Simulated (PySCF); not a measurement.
## A survey of $^{29}$Si NMR shifts

PySCF 2.14 calculation with coordinates at the GFN2-xTB level and NMR shieldings at PBE0/pcSseg-1/GIAO; averaged over atoms made equivalent by symmetry, fast rotation or ring inversion, in vacuum, relativity neglected, one computed conformer.

Shieldings were converted by a linear fit to measured shifts: $^{29}$Si (scatter 8.9 ppm rms, 25.8 ppm with the 6 outliers that the fit left out vs TMS, solution or neat liquid). A few per cent of atoms miss by over 2 rms, more outside the fitted compound classes.

Task: Give the $^{29}$Si shifts of `CO[C@]1(F)[SiH2]OC(=O)[SiH2]1`, `O=CN[SiH2]N([SiH3])[SiH3]`, `NC(=O)[SiH2]N([SiH3])[SiH3]`, `O=C(O)[C@@H]1[SiH2]O[SiH2][C@H]1F`, `CC[C@](C)(CS)O[SiH3]`, `N[SiH2][SiH2]C(F)(F)C(F)(F)F`, `CC(=O)c1cscc1S[SiH3]`.

Result: 
| compound | environment | δ (ppm) |
| --- | --- | --- |
| [CH3:1][O:2][C@:3]1([F:4])[SiH2:5][O:6][C:7](=[O:8])[SiH2:9]1 | Si5: silicon bonded to C, O, 2 H, in a 5-membered ring | -18.9 |
| [CH3:1][O:2][C@:3]1([F:4])[SiH2:5][O:6][C:7](=[O:8])[SiH2:9]1 | Si9: silicon bonded to 2 C, 2 H, in a 5-membered ring | -61.4 |
| [O:1]=[CH:2][NH:3][SiH2:4][N:5]([SiH3:6])[SiH3:7] | Si4: silicon bonded to 2 N, 2 H | -34.0 |
| [O:1]=[CH:2][NH:3][SiH2:4][N:5]([SiH3:6])[SiH3:7] | Si6/7: silicon bonded to N, 3 H (×2) | -49.7 |
| [NH2:1][C:2](=[O:3])[SiH2:4][N:5]([SiH3:6])[SiH3:7] | Si6/7: silicon bonded to N, 3 H (×2) | -53.1 |
| [NH2:1][C:2](=[O:3])[SiH2:4][N:5]([SiH3:6])[SiH3:7] | Si4: silicon bonded to C, N, 2 H | -54.5 |
| [O:1]=[C:2]([OH:3])[C@@H:4]1[SiH2:5][O:6][SiH2:7][C@H:8]1[F:9] | Si7: silicon bonded to C, O, 2 H, in a 5-membered ring | -4.3 |
| [O:1]=[C:2]([OH:3])[C@@H:4]1[SiH2:5][O:6][SiH2:7][C@H:8]1[F:9] | Si5: silicon bonded to C, O, 2 H, in a 5-membered ring | -10.2 |
| CC[C@](C)(CS)O[SiH3] | silicon bonded to O, 3 H | -47.8 |
| [NH2:1][SiH2:2][SiH2:3][C:4]([F:5])([F:6])[C:7]([F:8])([F:9])[F:10] | Si2: silicon bonded to N, Si, 2 H | -49.0 |
| [NH2:1][SiH2:2][SiH2:3][C:4]([F:5])([F:6])[C:7]([F:8])([F:9])[F:10] | Si3: silicon bonded to C, Si, 2 H | -70.1 |
| CC(=O)c1cscc1S[SiH3] | silicon bonded to S, 3 H | -45.3 |

Task: Order these by $^{29}$Si shift, lowest first.
A. O=Cc1ccc(CS[SiH3])s1
B. CSc1csc([SiH2]C=O)c1
C. F/C([SiH3])=C\C(F)(F)F

Result: C (-69.6 ppm, silicon bonded to C, 3 H), B (-60.9 ppm, silicon bonded to 2 C, 2 H), A (-50.5 ppm, silicon bonded to S, 3 H).

Cost: 10 timed runs behind this (PBE0/pcSseg-1 NMR shielding; inputs of 12 to 22 atoms) took 39 to 88 s of wall time each (median 56 s), on one thread of various Arm Neoverse processors. The hosts were shared, so the times are rough.
